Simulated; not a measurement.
Results of a calculation; reference values are marked as such.
Rn, 86 electrons, occupied as [Hg] 6p5 7s1 (not the ground configuration). Level of theory: scalar-relativistic Kohn-Sham, PBE, spin-unpolarised, spherical densities, point nucleus (a radial shooting solver on a logarithmic mesh with Libxc functionals).

Normalised radial functions P(r) = r R(r), r in bohr:

| r | 7s |
|---|---|
| 0.001328 | 0.0157 |
| 0.001843 | 0.0192 |
| 0.002559 | 0.0229 |
| 0.003552 | 0.0264 |
| 0.004971 | 0.0288 |
| 0.0069 | 0.0287 |
| 0.009579 | 0.0243 |
| 0.0133 | 0.0136 |
| 0.01846 | -0.0041 |
| 0.02583 | -0.0265 |
| 0.03586 | -0.0428 |
| 0.04978 | -0.0381 |
| 0.0691 | -0.0022 |
| 0.09592 | 0.0475 |
| 0.1332 | 0.0583 |
| 0.1863 | -0.0093 |
| 0.2587 | -0.0844 |
| 0.3591 | -0.0425 |
| 0.4985 | 0.0911 |
| 0.692 | 0.1144 |
| 0.9606 | -0.0523 |
| 1.344 | -0.2083 |
| 1.866 | -0.1294 |
| 2.59 | 0.1414 |
| 3.596 | 0.3919 |
| 4.992 | 0.4676 |
| 6.929 | 0.3611 |
| 9.697 | 0.1737 |
| 13.46 | 0.0493 |
| 18.69 | 0.0069 |

7s: eigenvalue -2.103 eV, 6 radial nodes at r = 0.0173, 0.0701, 0.180, 0.400, 0.884, 2.21 bohr, <r> = 5.70 bohr, 90 % of the charge inside 8.47 bohr.

Time and hardware: the run behind this needed 0.21 s of wall time on one thread (processor not recorded).
